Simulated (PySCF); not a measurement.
Bonds: W1-N2, W1-C15, W1-C17, W1-C19, W1-C21, W1-C23, N2-C3, N2-C4, N2-C5, C15-O16, C17-O18, C19-O20, C21-O22, C23-O24. C3 carries H6, H7, H8; C4 carries H9, H10, H11; C5 carries H12, H13, H14.

Geometry: PBE0-D3(BJ)/def2-SVP; GIAO shifts from PySCF 2.14.0 with density-fitted response routines, gas phase, scalar relativity only through the core potential, averaged over equivalent atoms.

At PBE0/pcSseg-1 (def2-TZVP on W) (323 basis functions):
```csv
atoms,δ (ppm)
N2,37.9
C15,223.0
C17/C19/C21/C23,211.9
C3/C4/C5,59.3
H6/H7/H8/H9/H10/H11/H12/H13/H14,2.49
O16,421.6
O18/O20/O22/O24,403.8
```

δ = σ(ref) − σ, references computed at the same level: 15N (265.67 ppm) against NH3; 13C (184.41 ppm) and 1H (31.27 ppm) against TMS; H2O for 17O (334.56 ppm).

Estimate the result of repeating the calculation with KT2/pcSseg-1 (def2-TZVP on W).

Answers


```json
{"atoms": "N2", "δ at KT2/pcSseg-1 (def2-TZVP on W)": "50.2", "change": "+12.3"}
{"atoms": "C15", "δ at KT2/pcSseg-1 (def2-TZVP on W)": "199.8", "change": "-23.2"}
{"atoms": "C17/C19/C21/C23", "δ at KT2/pcSseg-1 (def2-TZVP on W)": "189.2", "change": "-22.7"}
{"atoms": "C3/C4/C5", "δ at KT2/pcSseg-1 (def2-TZVP on W)": "61.3", "change": "+2.0"}
{"atoms": "H6/H7/H8/H9/H10/H11/H12/H13/H14", "δ at KT2/pcSseg-1 (def2-TZVP on W)": "2.62", "change": "+0.13"}
{"atoms": "O16", "δ at KT2/pcSseg-1 (def2-TZVP on W)": "404.6", "change": "-17.0"}
{"atoms": "O18/O20/O22/O24", "δ at KT2/pcSseg-1 (def2-TZVP on W)": "381.2", "change": "-22.6"}
```

Shifts are taken against calculated references (same method and geometry level): NH3 for 15N (σref 264.30); 13C (σref 183.22) and 1H (σref 31.18) vs TMS; 17O (σref 330.66) against H2O.

The largest change is at C15 (carbon bonded to O, W). Cost: 323 basis functions. The order of the carbon signals is the same at both levels.

W is described by an effective core potential, so it has no shielding of its own here; spin–orbit effects on the atoms bonded to it, which can be large, are absent, and the values of these neighbours are rough. Unscaled 17O shifts of doubly bonded oxygen tend to come out too high, by tens of ppm or more. Experimental scales use liquid or dissolved standards, which lie at an offset from isolated NH3 (liquid NH3: subtract about 20 ppm) and H2O (liquid H2O: subtract about 36 ppm).

Wall times with 24 atoms in the input: PBE0/pcSseg-1 W:def2-TZVP NMR shielding, 2.4 min; KT2/pcSseg-1 W:def2-TZVP NMR shielding, 2.9 min. They ran on 2 threads of Intel Xeon Platinum 8259CL. This isn't a like-for-like benchmark. The hosts were shared with other jobs.
